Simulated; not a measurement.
Species: At IV. Configuration: [Hg] 6p2.

All-electron calculation, Dirac Kohn-Sham, PBE, spin-unpolarised, spherical densities, finite nucleus; open shells are shared between the two j in proportion to 2j + 1; Fermi nuclear charge, rms radius 5.5391 fm. Program: a radial shooting solver on a logarithmic mesh with Libxc functionals.

Energy parts (eV):
| part | energy |
|---|---|
| total | -623614.69 |
| kinetic | 735209.57 |
| electron-nucleus | -1583348.52 |
| Hartree | 235807.05 |
| exchange-correlation | -11282.79 |

Orbitals (lengths in bohr, moments of r in powers of bohr; r(max) is where P^2 peaks):
[
 {"orbital": "1s1/2", "occ.": "2", "eigenvalue (eV)": "-95701.98", "<r>": "0.01529", "<1/r>": "107.1", "r(max)": "0.009301", "<r^4>": "2.957e-07"},
 {"orbital": "2s1/2", "occ.": "2", "eigenvalue (eV)": "-17359.69", "<r>": "0.06359", "<1/r>": "26.67", "r(max)": "0.05456", "<r^4>": "0.00004170"},
 {"orbital": "2p1/2", "occ.": "2", "eigenvalue (eV)": "-16704.40", "<r>": "0.05196", "<1/r>": "26.64", "r(max)": "0.03964", "<r^4>": "0.00002434"},
 {"orbital": "2p3/2", "occ.": "4", "eigenvalue (eV)": "-14104.68", "<r>": "0.06126", "<1/r>": "20.80", "r(max)": "0.04771", "<r^4>": "0.00004101"},
 {"orbital": "3s1/2", "occ.": "2", "eigenvalue (eV)": "-4257.950", "<r>": "0.1653", "<1/r>": "9.767", "r(max)": "0.1536", "<r^4>": "0.001496"},
 {"orbital": "3p1/2", "occ.": "2", "eigenvalue (eV)": "-3959.048", "<r>": "0.1559", "<1/r>": "9.680", "r(max)": "0.1428", "<r^4>": "0.001286"},
 {"orbital": "3p3/2", "occ.": "4", "eigenvalue (eV)": "-3373.006", "<r>": "0.1728", "<1/r>": "8.150", "r(max)": "0.1590", "<r^4>": "0.001886"},
 {"orbital": "3d3/2", "occ.": "4", "eigenvalue (eV)": "-2883.112", "<r>": "0.1498", "<1/r>": "8.051", "r(max)": "0.1231", "<r^4>": "0.001222"},
 {"orbital": "3d5/2", "occ.": "6", "eigenvalue (eV)": "-2759.860", "<r>": "0.1548", "<1/r>": "7.719", "r(max)": "0.1275", "<r^4>": "0.001368"},
 {"orbital": "4s1/2", "occ.": "2", "eigenvalue (eV)": "-1025.908", "<r>": "0.3632", "<1/r>": "4.162", "r(max)": "0.3440", "<r^4>": "0.03196"},
 {"orbital": "4p1/2", "occ.": "2", "eigenvalue (eV)": "-894.3531", "<r>": "0.3632", "<1/r>": "4.054", "r(max)": "0.3409", "<r^4>": "0.03330"},
 {"orbital": "4p3/2", "occ.": "4", "eigenvalue (eV)": "-748.0007", "<r>": "0.3983", "<1/r>": "3.526", "r(max)": "0.3733", "<r^4>": "0.04773"},
 {"orbital": "4d3/2", "occ.": "4", "eigenvalue (eV)": "-533.9658", "<r>": "0.4000", "<1/r>": "3.335", "r(max)": "0.3632", "<r^4>": "0.05334"},
 {"orbital": "4d5/2", "occ.": "6", "eigenvalue (eV)": "-506.6682", "<r>": "0.4110", "<1/r>": "3.218", "r(max)": "0.3729", "<r^4>": "0.05922"},
 {"orbital": "4f5/2", "occ.": "6", "eigenvalue (eV)": "-227.7874", "<r>": "0.4148", "<1/r>": "2.906", "r(max)": "0.3254", "<r^4>": "0.07878"},
 {"orbital": "4f7/2", "occ.": "8", "eigenvalue (eV)": "-221.2916", "<r>": "0.4207", "<1/r>": "2.862", "r(max)": "0.3298", "<r^4>": "0.08322"},
 {"orbital": "5s1/2", "occ.": "2", "eigenvalue (eV)": "-215.9096", "<r>": "0.7894", "<1/r>": "1.770", "r(max)": "0.7373", "<r^4>": "0.6925"},
 {"orbital": "5p1/2", "occ.": "2", "eigenvalue (eV)": "-168.8498", "<r>": "0.8345", "<1/r>": "1.652", "r(max)": "0.7676", "<r^4>": "0.8941"},
 {"orbital": "5p3/2", "occ.": "4", "eigenvalue (eV)": "-139.0141", "<r>": "0.9196", "<1/r>": "1.459", "r(max)": "0.8419", "<r^4>": "1.323"},
 {"orbital": "5d3/2", "occ.": "4", "eigenvalue (eV)": "-71.8274", "<r>": "1.094", "<1/r>": "1.203", "r(max)": "0.9490", "<r^4>": "2.978"},
 {"orbital": "5d5/2", "occ.": "6", "eigenvalue (eV)": "-67.8650", "<r>": "1.129", "<1/r>": "1.161", "r(max)": "0.9766", "<r^4>": "3.387"},
 {"orbital": "6s1/2", "occ.": "2", "eigenvalue (eV)": "-47.1494", "<r>": "1.850", "<1/r>": "0.7035", "r(max)": "1.678", "<r^4>": "20.98"},
 {"orbital": "6p1/2", "occ.": "0.666667", "eigenvalue (eV)": "-35.3851", "<r>": "2.104", "<1/r>": "0.6115", "r(max)": "1.881", "<r^4>": "36.04"},
 {"orbital": "6p3/2", "occ.": "1.33333", "eigenvalue (eV)": "-31.1719", "<r>": "2.320", "<1/r>": "0.5476", "r(max)": "2.081", "<r^4>": "52.73"}
]

The highest occupied level is 6p3/2 at -31.172 eV. The electron density at the nucleus is 3.504e+06 e/bohr^3. The density falls to 0.001 e/bohr^3 at r = 3.77 bohr. For comparison, the ionisation energy in NIST's Atomic Spectra Database is 39.650 eV (semi-empirical). In exact Kohn-Sham theory the highest level is minus the ionisation energy, but local and semilocal functionals leave it too shallow, through self-interaction and a potential that decays too fast; potentials with the right tail come closer.

Beside tabulated values, note that spin-unpolarised runs miss the spin-polarisation part of the exchange energy of open shells.

Cost: the calculation behind this took 0.22 s of wall time on one thread (processor not recorded).
